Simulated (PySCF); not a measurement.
AlCl₂H₄NO, neutral, multiplicity 1. Atoms are numbered in the order given.

```xyz
9

Al    -0.2269     0.2168     0.0000
Cl     0.0225    -0.9104    -1.8057
Cl     0.0225    -0.9104     1.8057
O     -1.3330     1.5507     0.0000
H     -2.2927     1.4168     0.0000
N      1.4295     1.3658     0.0000
H      1.1222     2.3503     0.0000
H      2.0067     1.1999     0.8367
H      2.0067     1.1999    -0.8367
```
Charge 0, spin multiplicity 1.

Coordinates come from a PBE-D3(BJ)/def2-SVP optimisation. The structure was generated by enumeration; whether it is a known compound was not checked. The values are those of a single conformer.

All values below come from PBE-D3(BJ)/def2-SVP run with PySCF.

Frequencies are harmonic and unscaled.

Computed vibrational spectrum:
```csv
mode,ν (cm⁻¹),IR (km/mol),moving atoms (share of kinetic energy)
1,114,0.4,"N 39 %, H 27 %, Cl 26 %"
2,126,10.8,"Cl 41 %, N 26 %, H 16 %, O 15 %"
3,144,0.1,H 99 %
4,156,0.0,"Cl 47 %, Al 22 %, O 14 %, H 12 %"
5,187,8.2,"H 40 %, O 26 %, Cl 25 %, Al 8 %"
6,225,46.6,"Al 26 %, O 26 %, N 19 %, Cl 15 %, H 15 %"
7,248,119.2,"H 57 %, O 36 %"
8,402,8.9,"Cl 61 %, O 13 %, Al 11 %, N 11 %"
9,490,25.8,"Al 44 %, N 37 %, H 15 %"
10,516,71.3,"Al 42 %, Cl 32 %, H 21 %"
11,621,39.3,"H 72 %, O 17 %, N 9 %"
12,639,181.3,"H 76 %, N 9 %, O 8 %"
13,661,140.8,"H 58 %, Al 25 %, N 13 %"
14,833,103.5,"Al 44 %, O 43 %, H 11 %"
15,1158,238.1,"H 81 %, N 19 %"
16,1561,21.1,H 95 %
17,1563,22.5,H 95 %
18,3372,17.0,H 98 %
19,3498,64.0,"H 92 %, N 8 %"
20,3506,56.2,"H 92 %, N 8 %"
21,3824,67.8,H 94 %
```
